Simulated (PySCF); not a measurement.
A ladder of Hamiltonians for Rn⁸²⁺ (radon, charge +82)

Occupied: 1s1/2, 2s1/2. Hartree-Fock calculated with PySCF 2.14 in an uncontracted even-tempered set (18 s from 25 bohr⁻², ratio 2.3; 16 p from 30 bohr⁻², ratio 2.3), Gaussian nucleus throughout. NR is non-relativistic, sf-X2C the spin-free one-electron X2C Hamiltonian, X2C adds the bare one-electron spin-orbit term, X2C-SNSO screens it by Boettger's factors, DC is four-component Dirac-Coulomb, and the Gaunt and Breit terms are added at first order (total energies over the DC spinors, levels after relaxing the spinors in that mean field). QED terms are absent. Levels marked empty are virtual spinors of this ion.

```
Hamiltonian  E (hartree)
         NR   -9109.7842
     sf-X2C  -10279.0561
        X2C  -10279.0561
   X2C-SNSO  -10279.0561
         DC  -10285.5604
   DC+Gaunt  -10273.4645
   DC+Breit  -10273.7415
```

| level (eV) | NR | sf-X2C | X2C | X2C-SNSO | DC | DC+Gaunt | DC+Breit |
| --- | --- | --- | --- | --- | --- | --- | --- |
| 1s1/2 | -98243.7 | -110038.2 | -110038.2 | -110038.2 | -110192.5 | -109903.3 | -109906.9 |
| 2s1/2 | -23885.2 | -27534.2 | -27534.2 | -27534.2 | -27554.7 | -27518.4 | -27522.1 |
| 2p1/2 (empty) | -23394.2 | -24690.1 | -26928.6 | -26862.5 | -26888.6 | -26822.9 | -26830.9 |
| 2p3/2 (empty) | -23394.2 | -24690.1 | -23877.3 | -23894.6 | -23898.9 | -23865.9 | -23874.1 |
| 3s1/2 (empty) | -10361.9 | -11590.0 | -11590.0 | -11590.0 | -11595.5 | -11585.6 | -11587.1 |

Task: How large are the two-electron picture-change error of X2C and the Breit correction in the total energy?

Result: X2C-1e lies 6.5043 hartree above Dirac-Coulomb; Gaunt adds 12.0959 and the full Breit term 11.8189 hartree.

```csv
interval (eV),X2C,X2C-SNSO,DC,DC+Gaunt,DC+Breit
2p3/2 − 2p1/2,3051,2968,2990,2957,2957
```

Weight of the small component: 1s1/2 0.110, 2s1/2 0.0272, 2p1/2 0.0270, 2p3/2 0.0239, 3s1/2 0.0114.

Koopmans' value for the highest occupied level at DC+Breit: 27522.1 eV, against an ionisation energy of 27490 ± 170 eV (theoretical estimate listed by NIST; NIST Atomic Spectra Database, ionization energies); the former lacks relaxation, correlation, QED and recoil.

The whole ladder took 70 s of wall time on 1 thread of Neoverse-V2 (shared host), launched as `OMP_NUM_THREADS=1 python relrun2.py TASK.json OUT` (a driver that calls PySCF for each Hamiltonian).
